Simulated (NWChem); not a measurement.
|  | SMILES | formula | geometry optimised at |
|---|---|---|---|
| A | CC(O)CO | C3H8O2 | PBE0/def2-SVP |
| B | O=C[SiH3] | CH4OSi | PBE0/def2-SVP |
| C | O=C1C=N[SiH2]O1 | C2H3NO2Si | PBE0/def2-SVP |
| D | C=C=CC | C4H6 | PBE0/def2-SVP |

Problem. Rank by solvation free energy in water, lowest first, as NWChem gives it at PBE0/def2-SVP with SMD on gas-phase geometries. Flexible species stand in one conformer each, which need not be the lowest.

Solution. A (-8.0 kcal/mol), C (-5.1 kcal/mol), B (0.0 kcal/mol), D (1.0 kcal/mol)
